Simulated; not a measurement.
The bohrium ion Bh+ inside a hard spherical wall (all orbitals vanish at R), configuration held at [Rn] 5f14 6d4 7s2 and not refilled when levels cross. Method: scalar-relativistic Kohn-Sham, r2SCAN, spin-polarised, spherical densities, finite nucleus; open shells are filled with parallel spins first (spin-orbit coupling, left out, can overturn this in heavy ions); meta-GGA in the generalised Kohn-Sham scheme; Fermi nuclear charge, rms radius 5.97 fm (estimated from 0.836 A^(1/3) + 0.57 fm); computed with a radial shooting solver on a logarithmic mesh with Libxc functionals. Eigenvalues in eV for spin up, with the zero of energy where the potential of the charges vanishes at infinity; a dash marks a level that is unbound or too diffuse for the functional's potential to be trusted. A positive occupied level is held by the wall or, in an anion where self-interaction has pushed it up, behind a barrier. The pressure on the wall is -dE/dV.

R (bohr)	E (hartree)	kinetic (hartree)	e(6p)	e(5f)	e(7s)	e(6d)	e(7p, empty)	e(7d, empty)	pressure (GPa)
free	-41484.8065	52915.414	-55.308	-46.579	-16.118	-14.346	-7.000	-	0
8	-41484.8061	52915.420	-55.285	-46.556	-16.099	-14.325	-6.873	0.447	0.0279
6	-41484.7924	52915.561	-54.900	-46.151	-15.752	-13.982	-5.793	5.054	1.55
4	-41484.4128	52917.912	-50.862	-41.651	-10.395	-9.938	4.941	27.662	96.3
3	-41482.5252	52927.091	-42.128	-31.418	8.428	1.277	35.727	74.678	1120
2.5	-41478.5890	52944.783	-30.406	-18.374	39.765	18.074	80.958	134.57	4970
1.5	-41404.7848	53225.850	114.05	92.150	403.04	214.06	523.71	642.91	257000

Timing: 7 timed runs behind this took 0.24 to 0.33 s of wall time each (median 0.28 s), on one thread (processor not recorded).
